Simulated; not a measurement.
A structure relaxed at PBE-D4/def2-SVP, charge 1, singlet:

```
atom   x (Å)   y (Å)   z (Å)
 Nb1  -3.369  -0.291   0.207
  C2  -3.125  -1.755  -0.953
  C3   3.528   1.158   0.440
  C4   0.980   0.688   0.403
  C5  -0.282   0.450   0.382
  C6   2.256   0.923   0.421
  C7  -3.232  -2.807  -1.746
  C8  -1.581   0.232   0.380
  C9   4.825   1.403   0.466
```

**Question.** Give its formula and point group.

**Answer.** the cluster NbC₈⁺. Point group Cs (tolerance 0.1 Å).

**Question.** Summarise the bond lengths by kind (pairs closer than 1.2 times the sum of covalent radii, bridged metal pairs left out).

**Answer.** 6 × C–C 1.28 to 1.32 Å; 2 × C–Nb 1.87 to 1.88 Å. The metal has 2 neighbours: C 1.88 Å, C 1.87 Å.

In the def2 sets Nb takes a core potential; there is no spin–orbit coupling. The restricted singlet is unstable towards broken spin symmetry in Hartree–Fock (as tested in another run); at PBE-D4/def2-SVP this wasn't settled. The relaxation made no stability test and no search for a lower SCF solution. No other spin state of charge 1 was run. Another isomer (singlet) lies 2.89 eV lower at PBE0-D4/def2-TZVP; other spin states weren't run for this one.

Timing: the PBE-D4/def2-SVP relaxation behind this (9 atoms in its input) needed 8 s of wall time on 4 threads of Intel Xeon at 2.6 GHz. Launch command: `dft run in.yaml --threads 4 --pin off --events-out ev --progress --plain --max-ram 4787MiB`. The host was shared, so the time is rough. The program was a development build.
